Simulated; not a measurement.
**One elementary step**

Start structure (C2H9FSi, closed shell), relaxed at PBE0-D4/def2-TZVP:

```xyz
13
angstrom
Si -0.2675 0.3090 0.6886
H 1.1456 0.6905 1.0499
C -0.3504 -1.5458 0.5084
C -0.7393 1.2059 -0.8775
H -1.0939 0.7708 1.8373
H 2.2389 0.2536 -0.1231
F 2.6840 -0.0614 -0.8771
H 0.3156 -1.8813 -0.2903
H -1.3664 -1.8646 0.2624
H -0.0537 -2.0459 1.4329
H -0.6646 2.2880 -0.7504
H -0.0809 0.9121 -1.6984
H -1.7674 0.9691 -1.1627
```

The step: C₂H₈Si (C[SiH2]C) + HF → C₂H₇FSi (C[SiH](C)F) + H₂; bonds formed: Si1–F7, H2–H6; bonds broken: Si1–H2, H6–F7. Basis: def2-TZVPP and def2-QZVPP; cores frozen in the correlated methods. Extrapolation: Hartree–Fock as exp(−7.88 √X), correlation as X^−2.97. Energies below are by CCSD(T) at an estimated basis limit (MP2 extrapolated from triple and quadruple zeta, plus CCSD(T) − MP2 in triple zeta).

(1) What are the electronic barrier and the energy of the step, from the start structure to the end structure? (Judge from chemistry; the value comes from the calculation.)

No T1 diagnostic of these runs exceeds 0.012.

Answers

(1) Computed: Barrier 35.41 kcal/mol; step energy -27.81 kcal/mol (downhill); reverse barrier, their difference, 63.22 kcal/mol. Barrier and step energy count from the start structure, the reverse barrier from the end structure.

The saddle point: One imaginary mode of 1000i cm⁻¹.
```csv
pair,start (Å),saddle (Å),end (Å)
Si1–F7,3.36,2.00,1.61
H2–H6,1.66,0.96,0.75
Si1–H2,1.51,1.72,4.00
H6–F7,0.93,1.20,2.66
```

Zero-point energy (harmonic, PBE0-D4): ZPE is 63.83 kcal/mol at the start and 62.05 kcal/mol at the saddle, so the barrier goes from 35.41 to 33.63 kcal/mol.

For scale, one of the runs: CCSD(T)/def2-TZVPP, 261 basis functions, launched by `dft run in.yaml --threads 4 --pin off --events-out ev --progress --plain --max-ram 9574MiB`. The run took 4 min on 4 CPU threads of an Arm Neoverse N1 (shared host), with 6.3 GiB of host memory at its peak.
